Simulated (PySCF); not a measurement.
Computed with PySCF 2.14.0 with PBE-D3(BJ)/def2-TZVP // PBE0-D3(BJ)/def2-SVP. All species are isolated molecules in the gas phase. One relaxed conformer stands for a flexible species; it need not be the lowest. Excitations are Tamm–Dancoff values on a coarser integration grid. The basis has no diffuse functions, so Rydberg states are missing or too high.

Reference species: [Al(CH3)3(CH3OH)] (neutral, multiplicity 1).

T1 excitation (TDA): 4.61 eV
HOMO: -5.52 eV
LUMO: -0.87 eV
S1 excitation (TDA): 4.69 eV

After one change: the T1 excitation (TDA) decreases by 0.26 eV; the HOMO drops by 0.31 eV; the LUMO falls by 0.59 eV; the S1 excitation (TDA) falls by 0.31 eV.

Q: Name the change that produced these shifts. The new species is one of these.
A) [Al(CH3)3(pyridine)]
B) [Al(CH3)3(O(CH3)2)]
C) [Al(CH3)3(H2S)]
D) [Al(CH3)3(N(CH3)3)]

A: C, [Al(CH3)3(H2S)]
